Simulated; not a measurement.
Reactions of CBCl2F3 (`FC(F)(F)B(Cl)Cl`).

Calculated with an electronic-structure code (gas phase, PBE0-D4/def2-TZVP geometries, no zero-point term in ΔE). CCSD(T)/CBS is the MP2 limit (def2-TZVPP, def2-QZVPP) plus CCSD(T) − MP2 in def2-TZVPP, frozen cores. This one scheme is used for every species, atoms too. Functionals use def2-TZVPP. Open shells (•) are unrestricted, without spin–orbit coupling. Spin–orbit coupling would lower the free atoms: a little for B, C, Cl, F. Elements past krypton have def2 core potentials. For Ge, I outer-core shells are correlated without core-valence functions, so the limit isn't a true one: a few kJ/mol of doubt a bond, and 10 to 20 or more in all where bonds break to atoms. Scalar relativity is left out up to krypton. One conformer a species, not always the lowest.

| reaction | CCSD(T)/CBS(def2) (eV) |
| --- | --- |
| `FC(F)(F)B(Cl)Cl` → `FB(Cl)Cl` + `F[C]F` | 0.92 |
| `FC(F)(F)B(Cl)Cl` + `O[SiH3]` → `[SiH3]OB(Cl)Cl` + `FC(F)F` | -1.68 |
| `FC(F)(F)B(Cl)Cl` + HI → `ClB(Cl)I` + `FC(F)F` | -0.85 |
| `FC(F)(F)B(Cl)Cl` + `Cl[SiH2][GeH3]` → `ClB(Cl)[SiH2][GeH3]` + `FC(F)(F)Cl` | ? |
| `FC(F)(F)B(Cl)Cl` → `Cl[B]Cl`• + `F[C](F)F`• | 4.46 |
| `FC(F)(F)B(Cl)Cl` + `[OH][GeH3]` → `FC(F)(F)[O][GeH3]` + `ClBCl` | -0.18 |
| `FC(F)(F)B(Cl)Cl` + `OCC(F)(F)F` → `OB(Cl)Cl` + `FC(F)(F)CC(F)(F)F` | -2.21 |
| `FC(F)(F)B(Cl)Cl` + H₂S → `SB(Cl)Cl` + `FC(F)F` | ? |
| `FC(F)(F)B(Cl)Cl` + `O[SiH](Cl)Cl` → `FC(F)(F)O[SiH](Cl)Cl` + `ClBCl` | 0.16 |
| `FC(F)(F)B(Cl)Cl` → B• + C• + 2 Cl• + 3 F• | ? |

**Question.** Fill in the missing values. (Best estimate.)

**Answer.** Computed: `FC(F)(F)B(Cl)Cl` + `Cl[SiH2][GeH3]` → `ClB(Cl)[SiH2][GeH3]` + `FC(F)(F)Cl`: +1.50 eV; `FC(F)(F)B(Cl)Cl` + H₂S → `SB(Cl)Cl` + `FC(F)F`: -1.01 eV; `FC(F)(F)B(Cl)Cl` → B• + C• + 2 Cl• + 3 F•: +28.15 eV.

Largest T1 diagnostic: 0.017, for `F[C]F`.

Wall-clock times of runs on species here (2 to 11 atoms): PBE0-D4/def2-TZVPP single point (23 runs), 0.25 to 8.5 s each on 2 to 4 threads, plus one NVIDIA H100 GPU for 3 of the runs; PBE0-D4/def2-TZVP vibrational analysis (20 runs), 2.9 s to 3.8 min each on 2 to 4 threads, plus one NVIDIA H100 GPU for one of the runs. They ran on various AMD EPYC, Arm Neoverse and Intel Xeon processors (where recorded). Some hosts and some GPUs were shared, so the times are rough. The program was a development build.
